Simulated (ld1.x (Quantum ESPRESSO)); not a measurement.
Scattering properties, TM potential for actinium

```
Element                 : actinium
Generator               : ld1.x (Quantum ESPRESSO) 7.5
Type                    : norm-conserving Troullier–Martins (Kleinman–Bylander form)
Functional              : PBE
Relativity              : scalar-relativistic
Frozen core             : [Xe] 4f14 5d10
Valence charge          : 11
Reference configuration : 5f0 6s2 6p6 6d1 7s0 7p0 (charge +2)
Partial waves           : 6s (bound): rc 2.60 bohr; 6p (bound): rc 3.10 bohr; 5f (bound, empty): rc 1.50 bohr; 6d (bound): rc 2.75 bohr
Local potential         : the d channel
Core correction         : Bessel-smoothed model core, default radius (core density twice the valence density)
```

The phase is arctan(r·u′/u) with u = r·R(r), unwrapped; energies in Ry, scanned from -6 to 5 Ry. A pole is an energy at which the radial function vanishes at the test radius. The pseudo phase is shifted by a multiple of π to meet the all-electron one at the reference energy, and phase errors are pseudo minus all-electron; the curves can meet again beyond the range given. Levels narrower than the energy grid can be missing from the lists of poles.

Question: For each channel, where are the poles, and over which energies does the pseudopotential scatter like the atom?

Answer:

| channel | radius (bohr) | reference energy (Ry) | poles, all-electron | poles, pseudo | unbroken range about the reference energy with phases within 0.05 rad | phase error 1 Ry above the reference energy (rad) |
| --- | --- | --- | --- | --- | --- | --- |
| s | 3.34 | -3.90 | -3.86, 1.04 | -3.86, 0.33, 4.61 | below -1.7 | -0.002 |
| p | 3.34 | -2.39 | -2.21, 2.50 | -2.21, 2.04 | below -0.6 | -0.005 |
| d | 3.34 | -0.98 | -0.22, 4.78 | -0.23, 4.29 | below 1.3 | -0.003 |
| f | 3.34 | -0.89 | -0.75, 2.50 | -0.75, 3.04 | below 0.1 | +0.046 |

Phases in the d channel:

| E (Ry) | all-electron | pseudo |
| --- | --- | --- |
| -6.00 | 1.435 | 1.435 |
| -5.74 | 1.431 | 1.431 |
| -5.48 | 1.427 | 1.426 |
| -5.22 | 1.422 | 1.422 |
| -4.96 | 1.417 | 1.417 |
| -4.70 | 1.411 | 1.411 |
| -4.44 | 1.405 | 1.404 |
| -4.18 | 1.397 | 1.397 |
| -3.92 | 1.389 | 1.389 |
| -3.66 | 1.379 | 1.379 |
| -3.40 | 1.367 | 1.367 |
| -3.14 | 1.353 | 1.353 |
| -2.88 | 1.336 | 1.335 |
| -2.62 | 1.313 | 1.312 |
| -2.36 | 1.282 | 1.282 |
| -2.10 | 1.237 | 1.236 |
| -1.84 | 1.162 | 1.161 |
| -1.58 | 1.016 | 1.015 |
| -1.32 | 0.613 | 0.611 |
| -1.06 | -0.545 | -0.545 |
| -0.80 | -1.232 | -1.232 |
| -0.54 | -1.449 | -1.450 |
| -0.28 | -1.553 | -1.554 |
| -0.02 | -1.619 | -1.622 |
| 0.24 | -1.672 | -1.676 |
| 0.50 | -1.721 | -1.729 |
| 0.76 | -1.776 | -1.789 |
| 1.02 | -1.847 | -1.870 |
| 1.28 | -1.952 | -2.003 |
| 1.54 | -2.145 | -2.278 |
| 1.80 | -2.587 | -2.976 |
| 2.06 | -3.465 | -3.874 |
| 2.32 | -4.080 | -4.268 |
| 2.58 | -4.334 | -4.435 |
| 2.84 | -4.459 | -4.525 |
| 3.10 | -4.533 | -4.582 |
| 3.36 | -4.582 | -4.622 |
| 3.62 | -4.618 | -4.653 |
| 3.88 | -4.646 | -4.679 |
| 4.14 | -4.668 | -4.700 |
| 4.40 | -4.688 | -4.720 |
| 4.66 | -4.705 | -4.739 |
| 4.92 | -4.721 | -4.758 |

The run behind this needed 2.8 s of wall time on one thread (processor not recorded).
